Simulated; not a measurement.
# One reagent, a row of partners

Four-centre ligand exchange: CH₄O ([CH3][OH]) meets different compounds of Al. Each row is one chosen step, not always the lowest open to these reactants.

Gas-phase electronic energies, without zero-point energy, by CCSD(T) at an estimated basis limit (MP2 extrapolated from triple and quadruple zeta, plus CCSD(T) − MP2 in triple zeta); the program, def2-TZVPP and QZVPP, frozen cores, on PBE0-D4/def2-TZVP structures. Extrapolation: Hartree–Fock as exp(−7.88 √X), correlation as X^−2.97. All energies, in kcal/mol, count from the separated reactants, without counterpoise correction; the start and end structures are the complexes reached by relaxing down from the saddle, and deeper ones may exist. Brackets give SMILES, or, where every atom is bracketed, only which atoms are joined. Steps whose reference was doubtful or whose search ended elsewhere are left out.

| reactants | products | broken | formed | start structure | saddle | end structure | saddle by PBE-D4/TZ |
| --- | --- | --- | --- | --- | --- | --- | --- |
| C₃H₉Al ([CH3][Al]([CH3])[CH3]) + CH₄O ([CH3][OH]) | C₃H₉AlO ([CH3][O][Al]([CH3])[CH3]) + CH₄ | Al–C, H–O | Al–O, C–H | -21.18 | -3.35 | -38.14 | -8.12 |
| CH₃AlCl₂ ([CH3][Al]([Cl])[Cl]) + CH₄O ([CH3][OH]) | CH₃AlCl₂O ([CH3][O][Al]([Cl])[Cl]) + CH₄ | Al–C, H–O | Al–O, C–H | -28.65 | -3.07 | -33.54 | -7.40 |
| AlH₃O₃ ([OH][Al]([OH])[OH]) + CH₄O ([CH3][OH]) | CH₅AlO₃ ([CH3][O][Al]([OH])[OH]) + H₂O, still joined by a dative Al–O bond | Al–O, H–O | Al–O, H–O | -25.38 | ? | -21.54 | -15.37 |

Problem. What is the height of the saddle for AlH₃O₃ ([OH][Al]([OH])[OH]) + CH₄O ([CH3][OH])? (Judge from chemistry; the value comes from the calculation.)

Solution. The calculation gives: -12.05 kcal/mol relative to the separated reactants, the lowest of the series; above its start structure the barrier is -12.05 − (-25.38) ≈ 13.33 kcal/mol.

Problem. How do the PBE-D4 saddles lie against the coupled-cluster estimate?

Solution. All lower, by 3.32 to 4.77 kcal/mol.

T1 diagnostic: at most 0.013.

For scale, one of the runs: CCSD(T)/def2-TZVPP, 379 basis functions, launched by `dft run in.yaml --threads 4 --pin off --events-out ev --progress --plain --max-ram 46080MiB --backend cuda --devices 0, --max-vram 37GiB`. Time: 9.5 s of wall clock on 4 CPU threads of an AMD EPYC 7R13 and a share of one NVIDIA H100; the host was shared. Peak host memory: 0.9 GiB.
